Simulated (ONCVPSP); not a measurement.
Building the ONCV potential for cerium (Ce) (PBEsol, fully relativistic).

cerium, optimised norm-conserving Vanderbilt (ONCV), made with ONCVPSP 4.0.1 (PBEsol, fully relativistic). Core [Xe], reference 4f1 5d1 6s2. Waves: 6s: rc 4.00 bohr, ncon 3, nbas 6, qcut 2 1/bohr, 1 projector; p scattering state at 0.08 Ha: rc 3.45 bohr, ncon 4, nbas 8, qcut 2.5 1/bohr, 1 projector; 5d: rc 3.15 bohr, ncon 4, nbas 8, qcut 5.7 1/bohr, 3 projectors, debl 0.6 Ha; 4f: rc 1.20 bohr, ncon 4, nbas 9, qcut 14.8 1/bohr, 2 projectors, debl 2.3 Ha. Local part: polynomial inside 0.95 bohr (lpopt 5, dvloc0 4 Ha). Core correction: none.

Open shells are filled in proportion to 2j + 1.

In the p channel the program set the typed energies aside and used 0.050 Ha (j = l + 1/2; the other j can differ).

All-electron outer shells of the reference configuration (PBEsol, scalar-relativistic, ld1.x):

```json
{"shell": "5p", "level (eV)": "-23.22", "outermost node (bohr)": "0.81", "outermost maximum (bohr)": "1.55"}
{"shell": "4f", "level (eV)": "-5.42", "outermost node (bohr)": "–", "outermost maximum (bohr)": "0.71"}
{"shell": "6s", "level (eV)": "-3.77", "outermost node (bohr)": "1.82", "outermost maximum (bohr)": "3.72"}
{"shell": "5d", "level (eV)": "-3.07", "outermost node (bohr)": "0.92", "outermost maximum (bohr)": "2.18"}
```

Question: Does the generator finish with these settings?

Answer: Yes, a potential is produced and its reference levels are reproduced.

Question: Estimate the cutoffs (Ha) at which the residual kinetic energy of the hardest occupied pseudo-wave falls to 1 and 0.1 mHa per electron.

Answer: 87 Ha and 97 Ha.

Question: What does a ghost test show?

Answer: Ghosts flagged at negative energy: s at -399.8 eV, s at -84.0 eV, p3/2 at -191.5 eV, p3/2 at -7.9 eV, p1/2 at -197.3 eV and 1 more (a further GHOST(-) flag falls on a real empty level of the atom); GHOST(+) flagged for d5/2 at 153.9 eV, d3/2 at 156.3 eV. A true bound ghost makes a file unfit for plane-wave use.

Question: Which valence shell sets the plane-wave cutoff?

Answer: 4f: 87 Ha for 1 mHa per electron, against 7 Ha for 5d.

Its largest configuration-test error is +41 meV (4f1 5d1 6s0). 1 of 4 tests not solved or not reliable.

Timing: the ONCVPSP run behind this took 12 s of wall time on one thread (processor not recorded).
